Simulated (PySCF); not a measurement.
Give a PBE0-D3(BJ)/def2-SVP geometry of InChI=1S/C7H10F2S/c1-4-5(2)7(3,10)6(8)9/h1,5-6,10H,2-3H3/p-1/t5-,7+/m1/s1. (Charge -1.)

```xyz
19
C7H9F2S angstrom
C      1.9368    1.6910    0.0240
C      1.1605    0.7731   -0.1497
C      0.2727   -0.3719   -0.3606
C      0.9681   -1.6608    0.0806
C     -1.1529   -0.2230    0.2701
C     -1.0775   -0.0551    1.7881
S     -2.1946   -1.6500   -0.1817
C     -1.8490    1.0047   -0.3088
F     -1.3783    2.1938    0.2057
F     -1.6864    1.1122   -1.6515
H      2.5897    2.5279    0.1774
H      0.0770   -0.4508   -1.4429
H      0.2335   -2.4732   -0.0441
H      1.8689   -1.8468   -0.5254
H      1.2754   -1.6070    1.1368
H     -2.0894    0.1190    2.1850
H     -0.7250   -0.9965    2.2324
H     -0.4183    0.7763    2.0958
H     -2.9274    0.9456   -0.0885
```

Orientation and origin are arbitrary. Atoms count from 1 in this order. Of the pairs four or more bonds apart, S7···H13 is among the closest relative to their van der Waals radii: 2.57 Å, 86 % of the sum of Bondi's values. The C–F distances run from 1.357 Å (C8–F10, drawn single) to 1.378 Å (C8–F9, drawn single), a spread of 0.021 Å. The C–C distances run from 1.215 Å (C1≡C2, drawn triple) to 1.566 Å (C3–C5, drawn single), a spread of 0.351 Å.

Bonds between heavy atoms (Å): C1≡C2 1.215, C2–C3 1.464, C3–C4 1.529, C3–C5 1.566, C5–C6 1.529, C5–S7 1.824, C5–C8 1.525, C8–F9 1.378, C8–F10 1.357.

Computed, not measured: PBE0-D3(BJ)/def2-SVP geometry optimisation, gas phase in PySCF 2.14.0.

Point group: C1 (no symmetry element, even within 0.4 Å). Whether it is a minimum is left open (no frequencies). The geometry's basis has no diffuse functions, a weakness for an anion. Torsions: C2–C3–C5–C6 -61°, C3–C5–C8–F9 -76°.

One conformer stands for the species.

Time and hardware: the PBE0-D3(BJ)/def2-SVP geometry optimisation behind this (19 atoms in its input) took 5.9 min of wall time on one thread (processor not recorded).
